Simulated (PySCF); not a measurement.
Question: What does the GFN2-xTB structure of `C=C([S-])S(C)(=O)=O` look like in three dimensions? (Charge -1.)

Answer: 
```xyz
12
C3H5O2S2 angstrom
C      2.2474    0.2160    0.0498
C      1.0664   -0.2904    0.4065
S      0.6206   -1.4680    1.5057
S     -0.3429    0.4601   -0.4935
C     -1.8728   -0.3519    0.1245
O     -0.4776    1.8748   -0.1761
O     -0.2762    0.1669   -1.9182
H      2.2917    0.9866   -0.7004
H      3.1682   -0.1259    0.4917
H     -1.7933   -1.4104   -0.0820
H     -1.9422   -0.1638    1.1871
H     -2.6880    0.1054   -0.4210
```

Orientation and origin are arbitrary. Atoms count from 1 in this order. The C–S distances run from 1.671 Å (C2–S3, drawn single in one of several resonance forms) to 1.839 Å (S4–C5, drawn single), a spread of 0.168 Å. S4 (sulfonyl sulfur) is distorted tetrahedral (angles from 106.1° to 114.4°). Of the pairs four or more bonds apart, S3···H10 is among the closest relative to their van der Waals radii: 2.89 Å, 96 % of the sum of Bondi's values. C2 (fully substituted alkene carbon) is planar (angles 132.8°, 114.0° and 113.2°, sum 360.0°, 0.00 Å off the plane of its three neighbours).

Bonds between heavy atoms (Å): C1=C2 1.334, C2–S3 1.671, C2–S4 1.833, S4–C5 1.839, S4=O6 1.456, S4=O7 1.456.

The geometry is computed with GFN2-xTB (gas phase).

Point group: Cs (tolerance 0.08 Å). GFN2-xTB frequencies: not computed here. Torsions: C1–C2–S4–C5 180°.

One conformer stands for the species.

Cost: the PBE0/pcSseg-1 NMR shielding run behind this (12 atoms in its input) took 25 s of wall time on one thread (processor not recorded).
